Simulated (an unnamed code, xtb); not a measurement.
C2H4BCl: 3 structures ranked

3 gas-phase structures of C2H4BCl, from a drawn sample of its isomers (lower ones may exist). Each was relaxed with GFN2-xTB:

A. `BC(=C)Cl`, a singlet
B. `B/C=C\Cl`, a singlet
C. `B/C=C/Cl`, a singlet

Make a reasoned guess at their ranking by r2SCAN-D4/def2-SVP single-point energy.

Calculated order at r2SCAN-D4/def2-SVP: C (0.000), B (0.105), A (0.147) eV. Less than 1 kcal/mol parts B and A, so the order within that pair means little.

Energies above the lowest of each column, in eV; the last columns are at PBE0-D3(BJ)/def2-SVP geometries:

```json
{"structure": "C", "GFN2-xTB": "0.000", "HF/STO-3G": "0.020", "r2SCAN-D4/def2-SVP": "0.000", "PBE0-D3(BJ)/def2-SVP": "0.000", "CCSD(T)/def2-TZVP": "0.000"}
{"structure": "B", "GFN2-xTB": "0.083", "HF/STO-3G": "0.129", "r2SCAN-D4/def2-SVP": "0.105", "PBE0-D3(BJ)/def2-SVP": "0.109", "CCSD(T)/def2-TZVP": "0.127"}
{"structure": "A", "GFN2-xTB": "0.080", "HF/STO-3G": "0.000", "r2SCAN-D4/def2-SVP": "0.147", "PBE0-D3(BJ)/def2-SVP": "0.137", "CCSD(T)/def2-TZVP": "0.082"}
```

CCSD(T)/def2-TZVP puts C lowest; HF/STO-3G picks A. CCSD(T)/def2-TZVP orders those it was run on as C (0.000), A (0.082), B (0.127) eV. Flexible structures stand in one conformer each, not always the lowest.

Programs: unnamed code, xtb 6.7.1.

Wall times with 8 atoms in the input: unnamed code (15 runs), 0.22 s to 1.8 min each. They ran on 2 threads of Intel Xeon at 2.5 GHz (Skylake/Cascade Lake). The times give a sense of scale. The hosts were shared, and the unnamed code was a development build.
